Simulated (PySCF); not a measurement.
Several orderings of computed values.

Species are written as SMILES; each is one conformer at its optimised geometry, gas phase, non-relativistic unless stated. Electronic properties by PySCF.

Dipoles, sizes and rotational constants follow the conformer. The torsions of the flexible species, by atom-mapped SMILES:
- `[CH2:1]=[C:2]1[CH:3]=[CH:4][CH:5]=[C:6]([CH:7]2[CH2:8][CH2:9]2)[CH:10]=[CH:11]1`: C5–C6–C7–C8 -36°
- `[O:1]=[C:2]=[P:3][CH2:4][c:5]1[cH:6][cH:7][cH:8][cH:9][cH:10]1`: C2–P3–C4–C5 -47°, P3–C4–C5–C6 101°
- `[CH:1]#[C:2][P@H:3](=[O:4])[c:5]1[cH:6][cH:7][cH:8][cH:9][cH:10]1`: C2–P3–C5–C6 -53°
- `[O:1]=[P@@H:2]1[CH:3]=[C:4]1[c:5]1[cH:6][cH:7][cH:8][cH:9][cH:10]1`: C3–C4–C5–C6 -171°

The conformers of `O=C1CCC[C@H](C(=O)O)O1`, `C#C[C@@]1(C#CC)[C@@H]2CC[C@H]1C2` and `CCCC1=C(F)N(C)CC1` aren't listed.

Question: Rank by HOMO–LUMO gap, lowest first (PBE0/pcSseg-1 at GFN2-xTB geometries).
A. `[C@H]12[C@@](C#C)([C@H](CC1)C2)C#CC`
B. `O=C1CCC[C@H](C(=O)O)O1`
C. `O=[P@@H]1C=C1C1=CC=CC=C1`
D. `C#C[P@H](=O)c1ccccc1`
E. `C=C1C=CC=C(C2CC2)C=C1`
F. `O=C=PCc1ccccc1`

Answer: E (3.59 eV), F (4.61 eV), C (5.48 eV), D (6.66 eV), B (7.29 eV), A (7.96 eV).

Give the two extremes of that set in kcal/mol.

`C=C1C=CC=C(C2CC2)C=C1`: 83 kcal/mol; `C#C[C@@]1(C#CC)[C@@H]2CC[C@H]1C2`: 184 kcal/mol.

Question: Rank by HOMO energy, highest first (PBE0/pcSseg-1 at GFN2-xTB geometries).
A. `C[C@@H]1C(=O)O[C@@H](C)C(O1)=O`
B. `O=[P@@H]1C=C1c1ccccc1`
C. `CCCC1=C(F)N(C)CC1`
D. `O=C1CCC[C@H](C(=O)O)O1`
E. `C#C[C@@]1(C#CC)[C@@H]2CC[C@H]1C2`
F. `O=C=PCc1ccccc1`
G. `CC1=C[N+](C)=C(C)N1C`
H. `C#C[P@H](=O)c1ccccc1`

Answer: C (-5.28 eV), F (-6.51 eV), E (-7.09 eV), B (-7.31 eV), D (-7.69 eV), H (-7.83 eV), A (-8.24 eV), G (-11.24 eV).

Question: Rank by dipole moment, lowest first (PBE0/pcSseg-1 at GFN2-xTB geometries).
A. `C=C1C=CC=C(C2CC2)C=C1`
B. `O=[P@@H]1C=C1C1=CC=CC=C1`
C. `C[C@@H]1OC(=O)[C@@H](C)OC1=O`
D. `O=C=PCc1ccccc1`

Answer: A (1.52 D), D (1.72 D), C (2.82 D), B (4.62 D).

By how much do the two ends of that ranking differ?

By 3.10 D, between `O=[P@@H]1C=C1c1ccccc1` and `C=C1C=CC=C(C2CC2)C=C1`.

Question: Rank by smallest rotational constant, lowest first (GFN2-xTB).
A. `C=C1C=CC=C(C2CC2)C=C1`
B. `O=C=PCc1ccccc1`
C. `Cc1c[n+](C)c(C)n1C`
D. `C[C@@H]1OC(=O)[C@@H](C)OC1=O`
E. `C#C[P@H](=O)C1=CC=CC=C1`

Answer: A (0.553 GHz), E (0.648 GHz), B (0.707 GHz), D (0.915 GHz), C (0.974 GHz).

By how much do the two ends of that ranking differ?

By 0.421 GHz, between `Cc1c[n+](C)c(C)n1C` and `C=C1C=CC=C(C2CC2)C=C1`.

Time and hardware: 9 timed runs behind this (PBE0/pcSseg-1 NMR shielding; inputs of 17 to 24 atoms) took 27 s to 3.6 min of wall time each (median 68 s), on one thread of various AMD EPYC, Arm Neoverse and Intel Xeon processors (where recorded). Some hosts were shared, so the times are rough.
